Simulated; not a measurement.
`[BH2][AlH][CH2][SiH3]` + `N[AsH2]` → `B[AsH]N` + `[AlH2][CH2][SiH3]` at 500 K and 1 bar (cleavage of the B–Al bond).

Calculated with an electronic-structure code (gas phase, PBE0-D4/def2-TZVP geometries, no zero-point term in ΔE). CCSD(T)/CBS is the MP2 limit (def2-TZVPP, def2-QZVPP) plus CCSD(T) − MP2 in def2-TZVPP, frozen cores. For As outer-core shells are correlated without core-valence functions, which leaves a few kJ/mol of doubt a bond. Scalar relativity is left out up to krypton. One conformer a species, not always the lowest.

```csv
species,CCSD(T)/CBS energy (Eh),H − E (kJ/mol),S (J/(mol·K))
`[BH2][AlH][CH2][SiH3]`,-598.70247,257.1,453.8
`N[AsH2]`,-2292.09958,135.7,301.1
`B[AsH]N`,-2317.47891,179.8,354.1
`[AlH2][CH2][SiH3]`,-573.34237,212.2,391.2
```

H − E and S are ideal-gas, rigid-rotor, harmonic terms from PBE0-D4/def2-TZVP, for one conformer and one mirror image of each species. 1 Eh = 2625.50 kJ/mol, R = 8.31446 J/(mol·K).

Question: By hand: ΔE, ΔH, ΔS and ΔG.

Answer: ΔE = (-2317.47891) + (-573.34237) − (-598.70247) − (-2292.09958) = -0.01923 Eh = -50.5 kJ/mol. Δ(H − E) = 179.8 + 212.2 − 257.1 − 135.7 = -0.8, so ΔH = -51.3 kJ/mol. ΔS = 354.1 + 391.2 − 453.8 − 301.1 = -9.6 J/(mol·K). ΔG = -51.3 − 500 × (-9.6)/1000 = -46.5 kJ/mol.

Question: By hand: the equilibrium constant, and the temperature at which ΔG would vanish if ΔH and ΔS stayed fixed.

Answer: log₁₀ K = −ΔG/(RT ln 10) = 4.9. ΔG = 0 at ΔH/ΔS = 5344 K, far beyond where these terms or the molecules hold.

The number of gas molecules stays the same, so ΔS is small and ΔH decides. A doubt of 5 kJ/mol in ΔE shifts log₁₀ K by 0.5 here. Other conformers and mirror images would add mixing entropy, several J/(mol·K) or more a flexible species. Modes under 60 cm⁻¹, often nearly free rotors, make the harmonic entropy too high. These are equilibria of isolated gas molecules and say nothing of rates. Largest T1 diagnostic: 0.014 (customary marks: 0.02 for closed shells, 0.045 for open ones).

Wall times of runs on species here (6 to 12 atoms): PBE0-D4/def2-TZVPP single point (4 runs), 1.3 to 4.3 s each; MP2/def2-QZVPP single point (4 runs), 11 to 33 s each; PBE0-D4/def2-TZVP relaxation (4 runs), 10 to 26 s each; CCSD(T)/def2-TZVPP single point (4 runs), 14 s to 9.5 min each; PBE0-D4/def2-TZVP vibrational analysis (4 runs), 45 s to 3.5 min each. They ran on 2 threads of various Arm Neoverse and Intel Xeon processors. The hosts were shared, so the times are rough. The program was a development build.
